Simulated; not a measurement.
Trend from Ac to Lr: ionisation energy by Delta-SCF between NIST ground configurations, and size. Method: Dirac Kohn-Sham, PBE, spin-unpolarised, spherical densities, finite nucleus; open shells are shared between the two j in proportion to 2j + 1; Fermi nuclear charge, rms radius of each element as measured or else 0.836 A^(1/3) + 0.57 fm; computed with a radial shooting solver on a logarithmic mesh with Libxc functionals.

| species | configuration | configuration of the ion | IE (eV) | NIST (eV) | kind | outermost | <r> outermost (bohr) | r at 0.001 e/bohr^3 (bohr) |
|---|---|---|---|---|---|---|---|---|
| Ac | [Rn] 6d1 7s2 | [Rn] 7s2 | 5.114 | 5.380 | exp. | 7s1/2 | 4.35 | 5.55 |
| Th | [Rn] 6d2 7s2 | [Rn] 6d1 7s2 | 6.195 | 6.307 | exp. | 7s1/2 | 4.07 | 5.47 |
| Pa | [Rn] 5f2 6d1 7s2 | [Rn] 5f2 7s2 | 5.390 | 5.9 | semi-emp. | 7s1/2 | 4.14 | 5.43 |
| U | [Rn] 5f3 6d1 7s2 | [Rn] 5f3 7s2 | 5.410 | 6.194 | exp. | 7s1/2 | 4.07 | 5.38 |
| Np | [Rn] 5f4 6d1 7s2 | [Rn] 5f4 6d1 7s1 | 6.817 | 6.266 | exp. | 7s1/2 | 4.01 | 5.33 |
| Pu | [Rn] 5f6 7s2 | [Rn] 5f6 7s1 | 6.339 | 6.026 | exp. | 7s1/2 | 4.13 | 5.24 |
| Am | [Rn] 5f7 7s2 | [Rn] 5f7 7s1 | 6.403 | 5.974 | exp. | 7s1/2 | 4.08 | 5.20 |
| Cm | [Rn] 5f7 6d1 7s2 | [Rn] 5f7 7s2 | 5.228 | 5.992 | exp. | 7s1/2 | 3.83 | 5.22 |
| Bk | [Rn] 5f9 7s2 | [Rn] 5f9 7s1 | 6.534 | 6.198 | exp. | 7s1/2 | 3.99 | 5.12 |
| Cf | [Rn] 5f10 7s2 | [Rn] 5f10 7s1 | 6.602 | 6.282 | exp. | 7s1/2 | 3.94 | 5.08 |
| Es | [Rn] 5f11 7s2 | [Rn] 5f11 7s1 | 6.672 | 6.368 | exp. | 7s1/2 | 3.90 | 5.05 |
| Fm | [Rn] 5f12 7s2 | [Rn] 5f12 7s1 | 6.743 | 6.5 | semi-emp. | 7s1/2 | 3.85 | 5.02 |
| Md | [Rn] 5f13 7s2 | [Rn] 5f13 7s1 | 6.817 | 6.6 | semi-emp. | 7s1/2 | 3.81 | 4.99 |
| No | [Rn] 5f14 7s2 | [Rn] 5f14 7s1 | 6.892 | 6.626 | exp. | 7s1/2 | 3.77 | 4.96 |
| Lr | [Rn] 5f14 7s2 7p1 | [Rn] 5f14 7s2 | 4.017 | 4.96 | exp. | 7p3/2 | 5.54 | 5.25 |

Reference values: NIST Atomic Spectra Database (exp. = measured, semi-emp. = semi-empirical, theory = theoretical value adopted there). Spin polarisation and multiplet splitting are left out, so open shells lie too high by an amount that depends on their filling. Sharing an open shell by 2j + 1 raises it above the true ground level by a part of the spin-orbit splitting, which enters the differences from NIST.

Beside tabulated values, note that spin-unpolarised runs miss the spin-polarisation part of the exchange energy of open shells.

Time and hardware: 30 timed runs behind this took 0.2 to 0.38 s of wall time each (median 0.23 s), on one thread (processor not recorded).
